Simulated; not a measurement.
Ca4+, 16 electrons, occupied as [Ne] 3s2 3p4.

Method: scalar-relativistic Kohn-Sham, LDA (Slater exchange, Perdew-Zunger correlation), spin-unpolarised, spherical densities, finite nucleus; Fermi nuclear charge, rms radius 3.4776 fm; computed with a radial shooting solver on a logarithmic mesh with Libxc functionals.

Energy parts (Ry):
| part | energy |
|---|---|
| total | -1347.21913 |
| kinetic | 1355.78721 |
| electron-nucleus | -3138.90769 |
| Hartree | 501.25845 |
| exchange-correlation | -65.35710 |

Orbitals (lengths in bohr, moments of r in powers of bohr; r(max) is where P^2 peaks; r(90%) holds 90 % of the orbital's charge):
[
 {"orbital": "1s", "occ.": "2", "eigenvalue (Ry)": "-293.8485", "r(90%)": "0.138", "<r>": "0.07701", "r(max)": "0.05040"},
 {"orbital": "2s", "occ.": "2", "eigenvalue (Ry)": "-34.60384", "r(90%)": "0.568", "<r>": "0.3648", "r(max)": "0.3004"},
 {"orbital": "2p", "occ.": "6", "eigenvalue (Ry)": "-28.85387", "r(90%)": "0.540", "<r>": "0.3274", "r(max)": "0.2461"},
 {"orbital": "3s", "occ.": "2", "eigenvalue (Ry)": "-7.15320", "r(90%)": "1.63", "<r>": "1.097", "r(max)": "0.9684"},
 {"orbital": "3p", "occ.": "4", "eigenvalue (Ry)": "-5.69155", "r(90%)": "1.76", "<r>": "1.160", "r(max)": "1.002"}
]

The highest occupied level is 3p at -77.437 eV. The density falls to 0.001 e/bohr^3 at r = 2.66 bohr. Summed over all electrons, <r^2> = 10.13 bohr^2, which gives a Langevin (diamagnetic) susceptibility term of -8.03 x 10^-6 cm^3/mol. For comparison, the ionisation energy in NIST's Atomic Spectra Database is 84.3 eV (semi-empirical). In exact Kohn-Sham theory the highest level is minus the ionisation energy, but local and semilocal functionals leave it too shallow, through self-interaction and a potential that decays too fast; potentials with the right tail come closer.

Beside tabulated values, note that spin-unpolarised runs miss the spin-polarisation part of the exchange energy of open shells.

The calculation behind this needed 0.04 s of wall time on one thread (processor not recorded).
